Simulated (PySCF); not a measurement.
F2Sr, triplet, at a GFN2-xTB geometry (such geometries of metal compounds can be far from the true shape) (a higher spin typed on purpose: for a closed-shell molecule this is an excited state) (core potentials on Sr).

PySCF was given this input:
```python
from pyscf import gto, scf, dft

mol = gto.Mole()
mol.atom = '''
    Sr   -0.019285   -0.004439   -0.001729
    F    -0.194880    1.548583   -1.320943
    F     0.276304   -1.529840    1.328242
'''
mol.basis = 'def2-tzvp'
mol.ecp = {'Sr': 'def2-tzvp'}
mol.charge = 0
mol.spin = 2
mol.verbose = 4
mol.build()

mf = dft.UKS(mol)
mf.xc = 'b3lyp'
mf = mf.density_fit(auxbasis='def2-universal-jkfit')
mf.kernel()
```

### Question
Estimate the total energy that DF-B3LYP/def2-TZVP (PySCF) returns for this input.

### Answer
-230.4465 Eh

### Question
Give the Mulliken (on the basis functions themselves) charges in atom order at the level DF-B3LYP/def2-TZVP.

### Answer
Sr1 0.72, F2 -0.36, F3 -0.36

### Question
Estimate the number of basis functions that DF-B3LYP/def2-TZVP returns for this input.

### Answer
95

### Question
Give the <S^2> at the level DF-B3LYP/def2-TZVP.

### Answer
2.007

### Question
Predict the HOMO energy from DF-B3LYP/def2-TZVP.

### Answer
-3.51 eV

These values belong to the state on which the SCF converged, which isn't shown to be the lowest.
